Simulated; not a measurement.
The numbers below are computed, except where a source is named.
Minus the highest occupied eigenvalue as an estimate of the ionisation energy, Ra80+ to Ra87+. The LB94 potential has the -1/r tail that LDA and GGA lack but no energy functional. Level of theory: scalar-relativistic Kohn-Sham, LB94 model potential, spin-polarised, spherical densities, finite nucleus; open shells are filled with parallel spins first (spin-orbit coupling, left out, can overturn this in heavy ions); Fermi nuclear charge, rms radius 5.7211 fm (a radial shooting solver on a logarithmic mesh with Libxc functionals).

species  configuration     HOMO  -e(HOMO) (eV)  <r> (bohr)  IE, NIST (eV)    kind
Ra80+     [He] 2s2 2p4  2p down          24531      0.0548          23750  theory
Ra81+     [He] 2s2 2p3    2p up          25043      0.0545          24160  theory
Ra82+     [He] 2s2 2p2    2p up          25467      0.0542          27830  theory
Ra83+     [He] 2s2 2p1    2p up          25889      0.0539          28370  theory
Ra84+         [He] 2s2       2s          29129      0.0590          29050  theory
Ra85+         [He] 2s1    2s up          29549      0.0588        29479.8  theory
Ra86+             [He]       1s         117163      0.0145       116853.5  theory
Ra87+              1s1    1s up         118960      0.0144         118930  theory

Reference values: NIST Atomic Spectra Database (exp. = measured, semi-emp. = semi-empirical, theory = theoretical value adopted there). Open shells are spherical and high-spin; term and fine-structure splittings are not resolved. Spin-orbit splitting is averaged out at the scalar-relativistic level.

Run times: 8 timed runs behind this took 0.05 to 0.14 s of wall time each (median 0.12 s), on one thread (processor not recorded).
